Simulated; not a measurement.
Relaxation of [C4H11Ge]+ (intended: bonds 3 C–C, 1 C–Ge, 8 C–H, 3 Ge–H; all coordinates scaled by 0.88). Method: PBE0/def2-TZVP, restricted as run.

Input:
```yaml
crystal:
  periodic: [false, false, false]
  atoms:
    - { symbol: C, position_ang: [-0.9226, 1.2361, 0.061] }
    - { symbol: C, position_ang: [-0.5529, 0.0053, -0.0564] }
    - { symbol: C, position_ang: [-0.9988, -0.8572, 0.7975] }
    - { symbol: C, position_ang: [0.2093, -0.34, -0.9586] }
    - { symbol: Ge, position_ang: [1.8783, -0.1243, -0.1493] }
    - { symbol: H, position_ang: [-1.8211, 1.3154, -0.2737] }
    - { symbol: H, position_ang: [-0.3772, 1.8338, -0.4523] }
    - { symbol: H, position_ang: [-0.955, 1.5177, 0.977] }
    - { symbol: H, position_ang: [-0.4294, -1.6252, 0.8704] }
    - { symbol: H, position_ang: [-1.8498, -1.1783, 0.4814] }
    - { symbol: H, position_ang: [-1.1533, -0.4711, 1.6606] }
    - { symbol: H, position_ang: [0.2112, -1.2712, -1.184] }
    - { symbol: H, position_ang: [0.264, 0.2417, -1.7171] }
    - { symbol: H, position_ang: [1.9156, -1.0467, 0.7885] }
    - { symbol: H, position_ang: [2.6766, -0.3395, -1.1726] }
    - { symbol: H, position_ang: [1.905, 1.1033, 0.3277] }
basis:
  gaussian: { orbitals: def2-TZVP }
hamiltonian:
  xc: pbe0
total_charge: 1
magnetization:
  spin_polarized: false
relax:
  f_tol: 0.004
  max_steps: 150
  escape_saddle: false
```

Output:

```
[...]
these checks for a lower state are left out or cut short: starts, cluster_reference, orbital_swaps, neighbouring_geometries, increment
integrals: 0.20 GiB planned
1605 factors; their error is unknown
mean field: 1.74 GiB planned
mean field -60827.29048769 eV, -2235.3616952044 hartree, gradient 1.0e-5 eV, S^2 0.000000; 0 other end points of the search recorded, 0 dependent functions left out
the calculation of the forces begins
reference -60827.29052193 eV, -2235.3616964625 hartree; 33, 33 occupied and 205, 205 virtual orbitals, 1605 factors
relax step  10: F+E_penalty+E_count = -60827.29048769 eV  Δ(F+E_penalty+E_count) = -8.201e-4 eV  max|allowed force component| = 2.144e-2 eV/Å  Δτ_max = 0.0256 Å  (32 SCF iters, accepted)
these checks for a lower state are left out or cut short: starts, cluster_reference, orbital_swaps, neighbouring_geometries, increment
integrals: 0.20 GiB planned
1605 factors; their error is unknown
mean field: 1.74 GiB planned
mean field -60827.29079771 eV, -2235.3617065974 hartree, gradient 1.0e-5 eV, S^2 0.000000; 0 other end points of the search recorded, 0 dependent functions left out
the calculation of the forces begins
reference -60827.29083196 eV, -2235.3617078560 hartree; 33, 33 occupied and 205, 205 virtual orbitals, 1605 factors
relax step  11: F+E_penalty+E_count = -60827.29079771 eV  Δ(F+E_penalty+E_count) = -3.100e-4 eV  max|allowed force component| = 2.359e-2 eV/Å  Δτ_max = 0.0340 Å  (31 SCF iters, accepted)
these checks for a lower state are left out or cut short: starts, cluster_reference, orbital_swaps, neighbouring_geometries, increment
integrals: 0.20 GiB planned
1605 factors; their error is unknown
mean field: 1.74 GiB planned
mean field -60827.29085680 eV, -2235.3617087688 hartree, gradient 1.0e-5 eV, S^2 0.000000; 0 other end points of the search recorded, 0 dependent functions left out
the calculation of the forces begins
reference -60827.29089104 eV, -2235.3617100269 hartree; 33, 33 occupied and 205, 205 virtual orbitals, 1605 factors
relax step  12: F+E_penalty+E_count = -60827.29085680 eV  Δ(F+E_penalty+E_count) = -5.909e-5 eV  max|allowed force component| = 2.566e-2 eV/Å  Δτ_max = 0.0173 Å  (31 SCF iters, accepted)
these checks for a lower state are left out or cut short: starts, cluster_reference, orbital_swaps, neighbouring_geometries, increment
integrals: 0.20 GiB planned
1605 factors; their error is unknown
mean field: 1.74 GiB planned
mean field evaluation 96: about -60827.0368 eV, gradient 7.1e-1 eV
mean field -60827.29101418 eV, -2235.3617145525 hartree, gradient 1.0e-5 eV, S^2 0.000000; 0 other end points of the search recorded, 0 dependent functions left out
the calculation of the forces begins
reference -60827.29104842 eV, -2235.3617158109 hartree; 33, 33 occupied and 205, 205 virtual orbitals, 1605 factors
relax step  13: F+E_penalty+E_count = -60827.29101418 eV  Δ(F+E_penalty+E_count) = -1.574e-4 eV  max|allowed force component| = 1.824e-2 eV/Å  Δτ_max = 0.0134 Å  (32 SCF iters, accepted)
these checks for a lower state are left out or cut short: starts, cluster_reference, orbital_swaps, neighbouring_geometries, increment
integrals: 0.20 GiB planned
1605 factors; their error is unknown
mean field: 1.74 GiB planned
mean field -60827.29110596 eV, -2235.3617179253 hartree, gradient 1.0e-5 eV, S^2 0.000000; 0 other end points of the search recorded, 0 dependent functions left out
the calculation of the forces begins
reference -60827.29114020 eV, -2235.3617191837 hartree; 33, 33 occupied and 205, 205 virtual orbitals, 1605 factors
relax step  14: F+E_penalty+E_count = -60827.29110596 eV  Δ(F+E_penalty+E_count) = -9.178e-5 eV  max|allowed force component| = 1.124e-2 eV/Å  Δτ_max = 0.0171 Å  (31 SCF iters, accepted)
these checks for a lower state are left out or cut short: starts, cluster_reference, orbital_swaps, neighbouring_geometries, increment
integrals: 0.20 GiB planned
1605 factors; their error is unknown
mean field: 1.74 GiB planned
mean field -60827.29117592 eV, -2235.3617204963 hartree, gradient 1.0e-5 eV, S^2 0.000000; 0 other end points of the search recorded, 0 dependent functions left out
the calculation of the forces begins
reference -60827.29121016 eV, -2235.3617217546 hartree; 33, 33 occupied and 205, 205 virtual orbitals, 1605 factors
relax step  15: F+E_penalty+E_count = -60827.29117592 eV  Δ(F+E_penalty+E_count) = -6.996e-5 eV  max|allowed force component| = 1.022e-2 eV/Å  Δτ_max = 0.0281 Å  (31 SCF iters, accepted)
these checks for a lower state are left out or cut short: starts, cluster_reference, orbital_swaps, neighbouring_geometries, increment
integrals: 0.20 GiB planned
1605 factors; their error is unknown
mean field: 1.74 GiB planned
mean field -60827.29119345 eV, -2235.3617211403 hartree, gradient 1.0e-5 eV, S^2 0.000000; 0 other end points of the search recorded, 0 dependent functions left out
the calculation of the forces begins
reference -60827.29122768 eV, -2235.3617223984 hartree; 33, 33 occupied and 205, 205 virtual orbitals, 1605 factors
relax step  16: F+E_penalty+E_count = -60827.29119345 eV  Δ(F+E_penalty+E_count) = -1.752e-5 eV  max|allowed force component| = 6.167e-3 eV/Å  Δτ_max = 0.0091 Å  (31 SCF iters, accepted)
these checks for a lower state are left out or cut short: starts, cluster_reference, orbital_swaps, neighbouring_geometries, increment
integrals: 0.20 GiB planned
1605 factors; their error is unknown
mean field: 1.74 GiB planned
mean field evaluation 128: about -60827.2912 eV, gradient 6.6e-3 eV
mean field -60827.29120065 eV, -2235.3617214051 hartree, gradient 1.0e-5 eV, S^2 0.000000; 0 other end points of the search recorded, 0 dependent functions left out
the calculation of the forces begins
reference -60827.29123489 eV, -2235.3617226632 hartree; 33, 33 occupied and 205, 205 virtual orbitals, 1605 factors
relax step  17: F+E_penalty+E_count = -60827.29120065 eV  Δ(F+E_penalty+E_count) = -7.205e-6 eV  max|allowed force component| = 7.455e-3 eV/Å  Δτ_max = 0.0037 Å  (32 SCF iters, accepted)
these checks for a lower state are left out or cut short: starts, cluster_reference, orbital_swaps, neighbouring_geometries, increment
integrals: 0.20 GiB planned
1605 factors; their error is unknown
mean field: 1.74 GiB planned
mean field -60827.29120234 eV, -2235.3617214672 hartree, gradient 1.0e-5 eV, S^2 0.000000; 0 other end points of the search recorded, 0 dependent functions left out
the calculation of the forces begins
reference -60827.29123658 eV, -2235.3617227253 hartree; 33, 33 occupied and 205, 205 virtual orbitals, 1605 factors
relax step  18: F+E_penalty+E_count = -60827.29120234 eV  Δ(F+E_penalty+E_count) = -1.691e-6 eV  max|allowed force component| = 2.986e-3 eV/Å  Δτ_max = 0.0007 Å  (33 SCF iters, accepted)
integrals: 0.20 GiB planned
1605 factors; their error is unknown
mean field: 1.74 GiB planned
mean field evaluation 160: about -60827.2912 eV, gradient 2.6e-5 eV
mean field -60827.29120234 eV, -2235.3617214672 hartree, gradient 1.0e-5 eV, S^2 0.000000; 1 other end points of the search recorded, 0 dependent functions left out
the calculation of the forces begins
reference -60827.29123658 eV, -2235.3617227253 hartree; 33, 33 occupied and 205, 205 virtual orbitals, 1605 factors
Total energy: -60827.29123658 eV, -2235.3617227253 hartree
Atom 0 at    -1.044974     1.387073     0.065186 Å, force     0.000579    -0.000535     0.000065 eV/Å
Atom 1 at    -0.606429    -0.012083    -0.093064 Å, force    -0.001472     0.000414     0.002986 eV/Å
Atom 2 at    -1.122540    -1.011853     0.860442 Å, force     0.000612     0.000505    -0.000229 eV/Å
Atom 3 at     0.253538    -0.381691    -1.123420 Å, force     0.001294    -0.000535    -0.001177 eV/Å
Atom 4 at     2.099448    -0.103057    -0.114584 Å, force    -0.001399    -0.000354    -0.001225 eV/Å
Atom 5 at    -2.120048     1.416077    -0.160554 Å, force    -0.000450     0.000039    -0.000476 eV/Å
Atom 6 at    -0.537255     2.078925    -0.604326 Å, force     0.000070     0.000205    -0.000392 eV/Å
Atom 7 at    -0.956827     1.719857     1.102772 Å, force    -0.000161    -0.000230     0.000279 eV/Å
Atom 8 at    -0.660227    -1.991498     0.753771 Å, force    -0.000470     0.000259     0.000019 eV/Å
Atom 9 at    -2.198821    -1.117429     0.664531 Å, force     0.000434    -0.000074     0.000107 eV/Å
Atom 10 at    -1.047339    -0.659686     1.892499 Å, force    -0.000146    -0.000078    -0.000858 eV/Å
Atom 11 at     0.320753    -1.439708    -1.372114 Å, force    -0.000137    -0.000264     0.000038 eV/Å
Atom 12 at     0.375567     0.311251    -1.954518 Å, force     0.000026     0.000192    -0.000013 eV/Å
Atom 13 at     2.068729    -1.054951     1.076580 Å, force     0.000171     0.000278     0.000538 eV/Å
Atom 14 at     3.028222    -0.516622    -1.250309 Å, force     0.000616     0.000022    -0.000432 eV/Å
Atom 15 at     2.148104     1.375195     0.257209 Å, force     0.000433     0.000159     0.000771 eV/Å
Dipole moment:    -0.589777     0.016001    -0.006155 e Å
```

Vibrations at the relaxed geometry, end of the output:

```
Atom 9 at    -2.198822    -1.117429     0.664531 Å, force     0.000439    -0.000085     0.000102 eV/Å
Atom 10 at    -1.047339    -0.659686     1.892499 Å, force    -0.000151    -0.000055    -0.000893 eV/Å
Atom 11 at     0.320753    -1.439708    -1.372114 Å, force    -0.000094    -0.000233     0.000075 eV/Å
Atom 12 at     0.375567     0.311251    -1.954518 Å, force     0.000018     0.000177    -0.000045 eV/Å
Atom 13 at     2.068729    -1.054951     1.076580 Å, force     0.000164     0.000262     0.000519 eV/Å
Atom 14 at     3.028222    -0.516622    -1.250309 Å, force     0.000612    -0.000008    -0.000429 eV/Å
Atom 15 at     2.148104     1.375195     0.257209 Å, force     0.000438     0.000157     0.000787 eV/Å
Dipole moment:    -0.589778     0.016001    -0.006155 e Å
Vibrations: 51.06 82.19 103.79 136.15 176.48 396.15 413.09 430.42 508.93 546.60 549.30 800.64 817.39 837.74 857.62 866.70 916.00 967.78 1010.64 1044.72 1052.31 1086.19 1333.51 1370.52 1381.89 1387.64 1422.48 1462.91 1463.95 1490.77 1568.37 2203.08 2233.17 2233.56 3029.04 3039.83 3100.12 3106.94 3108.70 3172.19 3174.27 3201.90 cm⁻¹, zero-point energy 3.604014 eV
```

Outcome: the intended bonds are there; minimum. Bonds are judged by distance (1.2 times the sum of covalent radii, 1.32 for bridging hydrogen, 1.5 where pieces are held stiffly; atoms across a flat four-ring of two O, N, S or halogen bridges, and doubly bridged s-block atoms, are not joined).
